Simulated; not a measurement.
Reactions of CH₈B₂N₂, SMILES `CBNBN`.

Calculated with an electronic-structure code (gas phase, PBE0-D4/def2-TZVP geometries, no zero-point term in ΔE). CCSD(T)/CBS adds triple-zeta CCSD(T) − MP2 to the extrapolated MP2 energy (def2 sets, frozen cores). This one scheme is used for every species. Functionals use def2-TZVPP. B3LYP here is the variant with VWN-RPA as its local correlation; programs differ in this. Each species was taken in one conformer, which may not be the lowest.

| reaction | CCSD/CBS(def2) (eV) | B2PLYP (eV) | B3LYP-D4 (eV) |
| --- | --- | --- | --- |
| `CBNBN` + `BNC` → `BN(C)BC` + `NBN` | 0.31 | 0.35 | 0.35 |
| `CBNBN` + `CN[SiH3]` → `CNBN` + `CBN[SiH3]` | -0.13 | -0.13 | -0.14 |
| `CBNBN` + `O[SiH3]` → `NBO[SiH3]` + `CBN` | -0.46 | -0.50 | -0.50 |
| `CBNBN` + `[SiH3]N[SiH3]` → `CBN([SiH3])[SiH3]` + `NBN` | 0.10 | 0.12 | 0.08 |
| `CBNBN` + CH₃SH → `NBS` + `CBNC` | 0.31 | 0.28 | 0.28 |
| `CBNBN` + `OCF` → `NBOCF` + `CBN` | -0.38 | -0.42 | -0.41 |
| `CBNBN` + CH₃NH₂ → `CBNC` + `NBN` | -0.25 | -0.28 | -0.28 |
| `CBNBN` → `BNBNC` | 0.95 | 0.94 | 0.91 |
| `CBNBN` + `N[SiH](O)F` → `CBO[SiH](N)F` + `NBN` | -0.14 | -0.16 | -0.17 |
| `CBNBN` + `CBOC` → `CBBOC` + `CNBN` | 2.54 | 2.55 | 2.50 |

(1) Give the CCSD(T)/CBS values in the same order. (Best estimate.)

Largest T1 diagnostic: 0.013, for `CBBOC`.

## Answers

(1) The program gave: 0.31, -0.13, -0.45, 0.08, 0.30, -0.37, -0.25, 0.95, -0.12, 2.55 eV.

Wall times of runs on species here: PBE0-D4/def2-TZVP vibrational analysis (20 runs), 7.5 s to 3.5 min each. They ran on 2 to 4 threads of various AMD EPYC, Arm Neoverse and Intel Xeon processors (where recorded), plus one NVIDIA H100 GPU for one of the runs. Some shared hosts and GPUs; development build.
